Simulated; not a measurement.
All-electron atom: Bk II in [Rn] 5f7 7s1 7p2 (not the ground configuration). Method: scalar-relativistic Kohn-Sham, LDA (Slater exchange, Perdew-Wang correlation), spin-polarised, spherical densities, finite nucleus; open shells are filled with parallel spins first (spin-orbit coupling, left out, can overturn this in heavy ions); Fermi nuclear charge, rms radius 5.82 fm (estimated from 0.836 A^(1/3) + 0.57 fm); computed with a radial shooting solver on a logarithmic mesh with Libxc functionals.

Radial electron density D(r) = 4 pi r^2 rho(r):

r (bohr)   D(r) (e/bohr)  spin D(r)
0.0009797          28.48   0.000925
0.00115            34.58    0.00111
0.001349           41.72    0.00133
0.001596           50.43    0.00158
0.001873           59.89    0.00185
0.002198           70.43    0.00213
0.002579           81.89    0.00242
0.003027           93.96    0.00269
0.003552           106.2    0.00292
0.004168           117.9    0.00309
0.004891           128.2    0.00317
0.00574            136.3    0.00313
0.006736           141.3    0.00298
0.007905           142.6    0.00274
0.009276           140.2    0.00252
0.01097            134.6    0.00247
0.01288            128.6    0.00283
0.01511            124.6    0.00382
0.01773            126.0    0.00556
0.02081            135.0    0.00790
0.02442            151.2     0.0102
0.02866            171.0     0.0114
0.03363            187.6     0.0102
0.03947            193.8    0.00647
0.04632            186.3    0.00264
0.05435            169.8    0.00581
0.06378            155.7     0.0288
0.07485            155.7     0.0898
0.08854            171.5      0.219
0.1039             186.8      0.428
0.1219             183.4      0.743
0.1431             157.8       1.16
0.1679             128.5       1.63
0.1971             119.0       1.97
0.2312             130.4       1.95
0.2714             138.9       1.43
0.3185             123.4      0.612
0.3737             89.77     0.0306
0.4386             60.91      0.315
0.5146             48.99       1.73
0.6039             46.64       3.92
0.7144             41.84       6.18
0.8384             32.92       7.43
0.9839             24.21       7.40
1.155              18.11       6.19
1.355              13.60       4.34
1.59               9.424       2.55
1.866              5.690       1.35
2.19               3.088      0.889
2.57               1.782      0.911
3.015              1.312       1.05
3.539              1.100       1.04
4.153             0.8397      0.830
4.912             0.5058      0.505
5.765             0.2399      0.240
6.765            0.08496     0.0850
7.939            0.02170     0.0217
9.316           0.003842    0.00384
10.93          0.0004510   0.000451

D(r) has 4 maxima, at r = 0.00772, 0.0392, 0.110, 0.269 bohr, and minima at 0.0159, 0.0691, 0.192 bohr, inside which lie 1.82, 10.76, 30.15 electrons.

Timing: the calculation behind this took 0.32 s of wall time on one thread (processor not recorded).
